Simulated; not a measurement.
Polarisability of the dubnium ion Db2+, [Rn] 5f14 6d2 7s1, at imaginary frequency. All-electron calculation, scalar-relativistic Kohn-Sham, PBE, spin-polarised, spherical densities, finite nucleus; open shells are filled with parallel spins first (spin-orbit coupling, left out, can overturn this in heavy ions); Fermi nuclear charge, rms radius 5.96 fm (estimated from 0.836 A^(1/3) + 0.57 fm). Program: a radial shooting solver on a logarithmic mesh with Libxc functionals. Response by self-consistent Sternheimer equations with the Hartree and adiabatic LDA kernel, the relativistic mass of each level held fixed and spin-orbit coupling left out.

| w (hartree) | alpha1(iw) (bohr^3) |
|---|---|
| 0.00266 | 23.32 |
| 0.0143 | 23.28 |
| 0.0360 | 23.07 |
| 0.0697 | 22.41 |
| 0.118 | 20.96 |
| 0.186 | 18.48 |
| 0.280 | 15.18 |
| 0.413 | 11.68 |
| 0.605 | 8.553 |
| 0.892 | 6.016 |
| 1.35 | 4.026 |
| 2.12 | 2.478 |
| 3.59 | 1.320 |
| 6.94 | 0.5353 |
| 17.5 | 0.1232 |

Static values: alpha1 = 23.32 bohr^3 (3.456 angstrom^3; uncoupled 37.19). C6 = 188.9, triple-dipole C9 = 2898 atomic units. One-pole (London) frequency 4 C6 / (3 alpha1^2) = 0.463 hartree, against 0.715 for minus the highest occupied eigenvalue.

The run behind this took 2.6 s of wall time on one thread (processor not recorded).
